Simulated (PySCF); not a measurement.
The isolated species `C1CC1[Si@@H](N)[SiH3]` is ionised with Mg Kα (hν = 1253.6 eV). Calculated photoelectron kinetic energies of its computed core levels, recoil neglected:

```json
{"line": "1", "kinetic energy (eV)": "1147.43"}
{"line": "2", "kinetic energy (eV)": "1147.35"}
{"line": "3", "kinetic energy (eV)": "1146.81"}
{"line": "4", "kinetic energy (eV)": "1146.73"}
{"line": "5", "kinetic energy (eV)": "963.69"}
{"line": "6", "kinetic energy (eV)": "963.21"}
{"line": "7", "kinetic energy (eV)": "963.16"}
{"line": "8", "kinetic energy (eV)": "849.09"}
```

The calculation used delta-SCF UKS SCAN, pcX-2 on the ionised atom, pcseg-1 elsewhere, spin-free X2C in PySCF 2.14.0.

Q: Convert to binding energies and name the level and atom behind each line. Numbering: `[NH2:1][Si@@H:2]([SiH3:3])[CH:4]1[CH2:5][CH2:6]1`.

A: Against the vacuum level, binding energy = hν − kinetic energy.

| line | binding energy (eV) | level | atoms | environment |
| --- | --- | --- | --- | --- |
| 1 | 106.17 | Si 2p3/2 | Si3 | SiH3 silicon |
| 2 | 106.25 | Si 2p3/2 | Si2 | SiH silicon |
| 3 | 106.79 | Si 2p1/2 | Si3 | SiH3 silicon |
| 4 | 106.87 | Si 2p1/2 | Si2 | SiH silicon |
| 5 | 289.91 | C 1s | C4 | sp3 carbon bound to silicon |
| 6 | 290.39 | C 1s | C5 | three-membered-ring carbon |
| 7 | 290.44 | C 1s | C6 | three-membered-ring carbon |
| 8 | 404.51 | N 1s | N1 | silicon-bound nitrogen |

Out of reach at this photon energy: Si 1s (1846.1 and 1845.9 eV).

Q: Where does line 6 move with hν = 1486.6 eV?

A: To 1486.6 − 290.39 = 1196.21 eV; every photoline shifts by the change in photon energy, +233.0 eV.

The listed C 1s values span 0.53 eV, from C4 (bonded to 2 C, H and Si) to C6 (bonded to 2 C and 2 H). The widest gap between neighbouring values is 0.48 eV, between 289.91 and 290.39 eV. Summing the Pauling electronegativity differences to the bonded atoms, each weighted by its formal bond order, gives -1.00 for the lowest site and -0.70 for the highest; no listed site has a larger sum than the highest. The values 290.39 and 290.44 eV lie too close for their order to be trusted.

Q: Which photon wavelength matches the C 1s of C4 threshold?

A: λ = hc/E = 12398.42 eV Å / 289.91 eV = 42.766 Å.

Other core shells, valence and Auger electrons aren't listed. Spin–orbit and ligand-field terms were added within each 2p shell after the spin-free SCF. 2p1/2 minus 2p3/2 (ligand field included): Si 0.62 eV. One conformer (not necessarily the lowest) at the PBE0-D3(BJ)/def2-SVP geometry, without solvent, vibrations or thermal averaging.

The values belong to the conformer `[NH2:1][Si@@H:2]([SiH3:3])[CH:4]1[CH2:5][CH2:6]1`: N1–Si2–C4–C5 -47°, H–N1–Si2–Si3 27°, H–N1–Si2–Si3 166°.

Cost: the PySCF run behind this (17 atoms in its input) took 97 s (wall time) on one thread (processor not recorded).
